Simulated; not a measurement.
The numbers below are computed, except where a source is named.
Species: the radon ion Rn75+. Configuration: [Ne] 3s1 (the NIST ground configuration).

Level of theory: scalar-relativistic Kohn-Sham, PBE, spin-unpolarised, spherical densities, point nucleus (a radial shooting solver on a logarithmic mesh with Libxc functionals).

Energy parts (eV):
total: -432098.60
kinetic: 519484.76
electron-nucleus: -975608.41
Hartree: 28675.60
exchange-correlation: -4650.55

Orbitals (lengths in bohr, moments of r in powers of bohr; r(max) is where P^2 peaks):
[
 {"orbital": "1s", "occ.": "2", "eigenvalue (eV)": "-105934.2", "r(max)": "0.009111"},
 {"orbital": "2s", "occ.": "2", "eigenvalue (eV)": "-24852.51", "r(max)": "0.05301"},
 {"orbital": "2p", "occ.": "6", "eigenvalue (eV)": "-22158.29", "r(max)": "0.04445"},
 {"orbital": "3s", "occ.": "1", "eigenvalue (eV)": "-10248.32", "r(max)": "0.1427"}
]

The highest occupied level is 3s at -10248.3 eV. The density falls to 0.001 e/bohr^3 at r = 0.42 bohr. For comparison, the ionisation energy in NIST's Atomic Spectra Database is 10290 eV (theoretical). In exact Kohn-Sham theory the highest level is minus the ionisation energy, but local and semilocal functionals leave it too shallow, through self-interaction and a potential that decays too fast; potentials with the right tail come closer. Summed over all electrons, <r^2> = 0.05934 bohr^2, which gives a Langevin (diamagnetic) susceptibility term of -0.047 x 10^-6 cm^3/mol.

Beside tabulated values, note that spin-unpolarised runs miss the spin-polarisation part of the exchange energy of open shells, and scalar-relativistic runs lack spin-orbit coupling.

The calculation behind this took 0.05 s of wall time on one thread (processor not recorded).
